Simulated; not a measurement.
# Group exchange: SiH(CH3)(OH)2 + C2H10OSi2 → CH8O2Si2 + C2H8OSi

Species: SiH(CH3)(OH)2, singlet; C2H10OSi2 `CO[SiH2]C[SiH3]`, singlet; CH8O2Si2 `C[SiH](O)O[SiH3]`, singlet; C2H8OSi `CO[SiH2]C`, singlet. The partners trade H for SiH3: O–H and C–SiH3 bonds give way to O–SiH3 and C–H.

Shapes, held fixed at every level: PBE0-D4/def2-TZVP. Flexible molecules stand in one conformer, not always the lowest. Programs: an electronic-structure code. Electronic energies: no zero-point or thermal term.

```csv
level,kind,ΔE (kJ/mol),less CCSD(T)/CBS estimate
HF/def2-TZVPP,Hartree–Fock,-121.0,-22.3
PBE-D4/def2-TZVPP,GGA,-85.6,+13.1
wB97M-V/def2-TZVPP,range-separated hybrid,-97.1,+1.6
wB97X-V/def2-TZVPP,range-separated hybrid,-98.5,+0.2
B2PLYP/def2-TZVPP,double hybrid,-103.3,-4.6
MP2/def2-TZVPP,perturbation theory,-98.9,-0.2
CCSD(T)/def2-TZVPP,coupled cluster or CI,-98.2,+0.5
CCSD(T)/CBS estimate,coupled cluster or CI,-98.7,0.0
```

The highest level, CCSD(T)/CBS estimate, gives ΔE = -98.7 kJ/mol; the levels span -121.0 to -85.6. The column of differences is taken from that level and isn't an error. No measured value is set beside it here. The CBS estimate extrapolates MP2 from def2-TZVPP and def2-QZVPP and adds CCSD(T) − MP2 in the triple-zeta set, cores frozen.

Run times: 22 of the runs behind this (inputs of 10 to 15 atoms) took 1.9 s to 1.9 min of wall time each (median 4.5 s), on 2 to 4 threads of AMD EPYC 7R13 or Arm Neoverse V2 (where recorded), plus one NVIDIA H100 GPU for 10 of the runs. Some hosts and some GPUs were shared with other jobs. The program was a development build.
